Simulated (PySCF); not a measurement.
Compound: C₅H₆O₂S₂.
Atom-mapped SMILES: `[CH3:1][S:2](=[O:3])(=[O:4])[c:5]1[cH:6][cH:7][cH:8][s:9]1` (hydrogens: H10, H11, H12 on C1; H13 on C6; H14 on C7; H15 on C8)

Cartesian coordinates in Å at the PBE0-D3(BJ)/def2-SVP level; atoms count from 1:
```xyz
15
C5H6O2S2 angstrom
C     -1.8480    0.8326    0.5082
S     -1.1265   -0.4405   -0.5109
O     -1.5767   -0.2099   -1.8787
O     -1.3361   -1.7129    0.1705
C      0.6045   -0.1062   -0.4617
C      1.5162   -0.6987    0.3764
C      2.8294   -0.2109    0.1501
C      2.8701    0.7315   -0.8486
S      1.3291    1.0254   -1.5364
H     -1.6140    1.8129    0.0753
H     -2.9302    0.6448    0.4784
H     -1.4634    0.7363    1.5307
H      1.2328   -1.4611    1.1028
H      3.7120   -0.5459    0.6960
H      3.7426    1.2609   -1.2309
```

Linear response at PBE0/def2-SVPD (PySCF, frozen core in the response, non-relativistic). The structure is a single PBE0-D3(BJ)/def2-SVP conformer in the gas phase; no vibrational or solvent corrections.

Static isotropic polarisability: 101.12 au (14.98 Å³), principal values 75.5, 102.7, 125.1 au.

(1) What is the polarisability at 1064 nm and at the sodium D line?

(2) What is the isotropic C6 coefficient between two such molecules, C6 = (3/π)∫α(iω)² dω?

(3) Which effective excitation energy ω̄ makes London's formula C6 = (3/4)α²ω̄ exact here?

(4) How anisotropic is the static polarisability, by Δα² = ½[(α1 − α2)² + (α2 − α3)² + (α3 − α1)²]?

(5) How many electrons N does the Slater–Kirkwood formula C6 = (3/4)·√N·α^(3/2) need to give this C6?

(6) The lowest 6 singlets have (eV, f): 5.41, 0.135; 5.66, 0.099; 5.86, 0.028; 6.19, 0.002; 6.42, 0.001; 6.54, 0.001. What share of the static polarisability do they carry in the sum over states α = Σ f/ω²?

Answers

(1) 102.17 au at 1064 nm (+1.0 %), 104.72 au at 589.3 nm (+3.6 %). The rise at 589.3 nm is 3.44 times that at 1064 nm; a pure ω² law gives 3.26. The lowest singlet lies at 229 nm, shorter than both wavelengths.

(2) 4053 au (Eh·bohr⁶) by a ten-point quadrature over imaginary frequencies, which is 2420 eV·Å⁶ or 234 J·nm⁶/mol.

(3) ω̄ = 4·C6/(3α²) = 0.529 Eh = 14.4 eV. A one-pole form α(ω) = α/(1 − ω²/ω̄²) fitted to the 1064 nm value gives 11.5 eV. London's choice of the ionisation energy (9.50 eV, ΔSCF at the same level) gives C6 = 2680 au, 34 % too low.

(4) Δα = 43.0 au, or 0.43 of the isotropic value.

(5) N = (4·C6/3)²/α³ = 28.2; the species has 84 electrons in all.

(6) 6.40 au, 6.3 % of α; the largest term, 3.42 au, is that of the state at 5.41 eV. Their oscillator strengths add up to 0.27. Higher states carry the rest.

Of two timed runs behind this (TDDFT PBE0/def2-SVPD; inputs of 15 atoms), the shorter took 64 s of wall time and the longer 6.6 min, on one thread (processor not recorded).
